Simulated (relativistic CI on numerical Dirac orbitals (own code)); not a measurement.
**Rn XIV: q coefficients and field-shift factors**

These numbers are calculated, not measured: Dirac-Coulomb-Breit CI, separate exchange-only KLI orbitals for each configuration, derivatives by finite differences, unscaled Slater integrals, QED left out (own radial code, finite nucleus).

Configuration list (outside the closed core [Kr] 4d10 4f14 5p6): 5s2.5d5, 5s2.5d4.5f, 5s2.5d4.6s, 5s.5d6, 5d7, 5s2.5d3.6s2, 5s2.5d2.5f.6s2. Double excitations out of closed p, d and f shells are left out; levels of such configurations are missing from the list, as are those of other unlisted configurations, and high levels can miss mixing partners.

With x = (α/α₀)² − 1 an excitation energy changes as ω = ω₀ + qx; K = 2q/ω₀ is the relative enhancement. Terms are leading LS components, so labels can repeat. The field-shift factor is F = δν/δ⟨r²⟩ for the transition from the lowest level.

Lowest level 5s2.5d5 6S_5/2.

```csv
Level,ω₀ (cm⁻¹),q (cm⁻¹),K,F (GHz/fm²)
5s2.5d5 6S_5/2,29669.8,20330,1.37,2.47
5s2.5d5 4G_7/2,48511.8,26480,1.09,3.24
5s2.5d5 4D_3/2,49693.0,26780,1.08,2.89
5s2.5d5 4G_11/2,52369.7,27830,1.06,3.44
5s2.5d5 4G_9/2,57202.0,31250,1.09,3.75
5s2.5d5 4D_5/2,58573.3,37080,1.27,4.16
5s2.5d5 4P_1/2,61309.3,35220,1.15,4.07
5s2.5d5 2F_7/2,69750.8,30620,0.878,3.27
5s2.5d5 2D_5/2,76945.2,53890,1.4,6.31
5s2.5d5 2D_3/2,85001.2,41640,0.98,5.97
5s2.5d5 4D_7/2,85270.5,63150,1.48,6.44
5s2.5d5 2I_11/2,88083.7,64800,1.47,7.07
5s2.5d5 2G_9/2,91506.8,62110,1.36,6.79
5s2.5d5 4D_1/2,92153.1,69260,1.5,7.48
5s2.5d5 4P_3/2,95747.2,68920,1.44,7.25
5s2.5d5 2I_13/2,97134.4,66780,1.38,7.47
5s2.5d5 2F_5/2,99506.5,65640,1.32,7.46
5s2.5d5 2H_9/2,109025.6,66990,1.23,7.42
5s2.5d5 2G_7/2,112024.5,66810,1.19,7.88
5s2.5d5 4F_5/2,113355.3,68100,1.2,8.09
5s2.5d5 2D_3/2,118553.7,65070,1.1,5.46
5s2.5d5 2F_7/2,123723.8,70140,1.13,8.93
5s2.5d5 2S_1/2,123891.5,66560,1.07,7.61
```

At this charge energies of transitions that change n are usually good to better than 1 %, and those within a shell (Δn = 0) to a few per cent. Terms inside the open d or f shell come out 10 to 20 % too wide with unscaled integrals. Levels and lines within the n = 5 or 6 shells can be off by up to 10 % or somewhat more, and those that change n by about 2 %, since core polarisation is missing.
